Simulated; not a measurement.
Values are calculated unless marked as measured or tabulated.
Co2+, 25 electrons, occupied as [Ne] 3s1.5 3p6 3d7 4f0.5 (fractional occupations, a model configuration). Level of theory: scalar-relativistic Kohn-Sham, PBE, spin-unpolarised, spherical densities, finite nucleus; Fermi nuclear charge, rms radius 3.7875 fm (a radial shooting solver on a logarithmic mesh with Libxc functionals).

Normalised radial functions P(r) = r R(r), r in bohr:

r              4s
0.002894   0.0301
0.003891   0.0392
0.005232   0.0504
0.007034   0.0640
0.009457   0.0798
0.01271    0.0967
0.01709    0.1130
0.02298    0.1247
0.0309     0.1260
0.04154    0.1089
0.05585    0.0651
0.07509   -0.0090
0.101     -0.1046
0.1357    -0.1915
0.1825    -0.2183
0.2454    -0.1344
0.3299     0.0614
0.4435     0.2789
0.5963     0.3596
0.8017     0.1896
1.078     -0.1827
1.449     -0.5638
1.948     -0.7442
2.62      -0.6415
3.522     -0.3663
4.735     -0.1329
6.366     -0.0275
8.559     -0.0026
11.51     -0.0001
15.47     0.0000
20.8      0.0000

4s (empty): eigenvalue -24.417 eV, 3 radial nodes at r = 0.0728, 0.304, 0.943 bohr, <r> = 2.31 bohr, 90 % of the charge inside 3.39 bohr.

Run time: the calculation behind this took 0.09 s (wall time) on one thread (processor not recorded).
